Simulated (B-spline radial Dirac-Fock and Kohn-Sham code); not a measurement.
Calculated with a B-spline atomic structure program, using relaxed Dirac-Fock hole states (ΔSCF) with Breit and QED corrections and a finite nucleus. No correlation.

Q: Identify the element and charge state from the binding energies below (tabulated ground configuration; the least bound level is included).

| level | binding energy (eV) |
| --- | --- |
| K | 177695.8 |
| L1 | 42361.9 |
| L2 | 41400.5 |
| L3 | 32989.2 |
| M1 | 16576.4 |
| M2 | 16184.1 |
| M3 | 13911.2 |

A: Bh⁸⁹⁺: Z = 107 with 18 electrons, [Ne] 3s2 3p6. The hydrogen-like estimate √(E/Ry) = 114.3 for the K level lies 7.3 above Z (screening lowers it, relativity raises it); the outermost level, at 13911.2 eV, fixes the charge.
